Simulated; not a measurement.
Input (HF/def2-TZVP):

Input:
```yaml
crystal:
  periodic: [false, false, false]
  atoms:
    - {symbol: Zn, position_ang: [-0.00000000, -0.00000000, -1.53611285]}
    - {symbol: I, position_ang: [0.00000000, 0.00000000, 0.86949784]}
basis:
  gaussian:
    orbitals: def2-TZVP
hamiltonian:
  xc: {name: HF}
total_charge: 1
relax: {f_tol: 0.003, max_steps: 100}
```

End of the output:

```
mean field -56442.46033288 eV, -2074.2221591597 hartree, gradient 2.4e-5 eV, S^2 0.000000; 0 other end points of the search recorded, 0 dependent functions left out
the calculation of the forces begins
reference -56442.46033288 eV, -2074.2221591597 hartree; 27, 27 occupied and 71, 71 virtual orbitals, 929 factors
relax step   3: F+E_penalty+E_count = -56442.46033288 eV  Δ(F+E_penalty+E_count) = -1.462e-5 eV  max|allowed force component| = 6.445e-5 eV/Å  Δτ_max = 0.0008 Å  (30 SCF iters, accepted)
integrals: 0.04 GiB planned
929 factors; integrals over basis functions are off by at most 2.8e-4 eV
mean field: 0.29 GiB planned
mean field evaluation 32: about -56442.4603 eV, gradient 2.4e-5 eV
mean field -56442.46033288 eV, -2074.2221591597 hartree, gradient 2.4e-5 eV, S^2 0.000000; 1 other end points of the search recorded, 0 dependent functions left out
the calculation of the forces begins
reference -56442.46033288 eV, -2074.2221591597 hartree; 27, 27 occupied and 71, 71 virtual orbitals, 929 factors
Total energy: -56442.46033288 eV, -2074.2221591597 hartree
Atom 0 at    -0.000000    -0.000000    -1.538117 Å, force     0.000000     0.000000    -0.000064 eV/Å
Atom 1 at     0.000000     0.000000     0.871502 Å, force    -0.000000     0.000000     0.000064 eV/Å
Dipole moment:     0.000000    -0.000000    -1.724674 e Å
```
